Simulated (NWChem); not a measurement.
Isomers of C$_{4}$H$_{6}$O, each optimised at B3LYP/6-31G* with NWChem, gas phase unless a solvent is named. Flexible species stand in one conformer each, which need not be the lowest. Pople sets run with spherical d functions. Relative energies count from the lowest isomer at each level and are electronic, without zero-point energy, on those geometries.

A: O=C1CCC1
B: CC1=COC1
C: C=CCC=O
D: C=C=COC

Problem. Which isomer is lowest, and do the levels agree? Levels: B3LYP/6-31G*; PBE/def2-SVP; B3LYP/def2-SVP; M06-2X/def2-SVP; r2SCAN/def2-SVP; Hartree-Fock/def2-SVP; TPSSh/def2-SVP.

Solution. All put A lowest.
```json
[
 {"quantity": "relative energy, B3LYP/6-31G* (kcal/mol)", "A": "0.0", "B": "26.7", "C": "5.7", "D": "33.4"},
 {"quantity": "relative energy, PBE/def2-SVP (kcal/mol)", "A": "0.0", "B": "26.3", "C": "9.0", "D": "36.7"},
 {"quantity": "relative energy, B3LYP/def2-SVP (kcal/mol)", "A": "0.0", "B": "26.7", "C": "4.8", "D": "32.9"},
 {"quantity": "relative energy, M06-2X/def2-SVP (kcal/mol)", "A": "0.0", "B": "25.5", "C": "6.2", "D": "33.3"},
 {"quantity": "relative energy, r2SCAN/def2-SVP (kcal/mol)", "A": "0.0", "B": "27.0", "C": "8.4", "D": "36.4"},
 {"quantity": "relative energy, Hartree-Fock/def2-SVP (kcal/mol)", "A": "0.0", "B": "30.3", "C": "1.7", "D": "35.6"},
 {"quantity": "relative energy, TPSSh/def2-SVP (kcal/mol)", "A": "0.0", "B": "24.6", "C": "7.6", "D": "34.8"}
]
```
